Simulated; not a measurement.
Effect of the nuclear size on neutral copernicium, [Rn] 5f14 6d10 7s2. All-electron calculation, Dirac Kohn-Sham, PBE, spin-unpolarised, spherical densities, finite nucleus; Fermi nuclear charge, rms radius 6.07 fm. Program: a radial shooting solver on a logarithmic mesh with Libxc functionals. The rms radius is varied about that value; shifts are against it.

rms radius (fm)  total energy shift (eV)  density at nucleus (e/bohr^3)  1s1/2 shift (meV)  2s1/2 shift (meV)  6s1/2 shift (meV)  6p1/2 shift (meV)  7s1/2 shift (meV)  6d5/2 shift (meV)  7p1/2 (empty) shift (meV)
5.2701                              -672                       3.99e+07            -239000             -51000               -254              -33.1              -25.5               10.2                       1.03
5.8409                              -194                      3.627e+07             -69100             -14700              -73.3              -9.60              -7.37               2.95                      0.297
6.0716                                 0                      3.499e+07              0.000              0.000              0.000              0.000              0.000              0.000                      0.000
6.4177                               292                      3.323e+07             104000              22200                110               14.5               11.1              -4.45                     -0.445
7.0613                               839                       3.04e+07             299000              63500                316               41.8               31.7              -12.8                      -1.27

Slopes of the eigenvalues against <r^2> in GHz/fm^2, as finite differences over the two radii next to the reference (eigenvalue slopes, not the field-shift constants of lines): 1s1/2 5920000, 2s1/2 1260000, 6s1/2 6280, 6p1/2 824, 7s1/2 631, 6d5/2 -253, 7p1/2 (empty) -25.4.

Run times: 5 timed runs behind this took 0.18 to 0.19 s of wall time each (median 0.18 s), on one thread (processor not recorded).
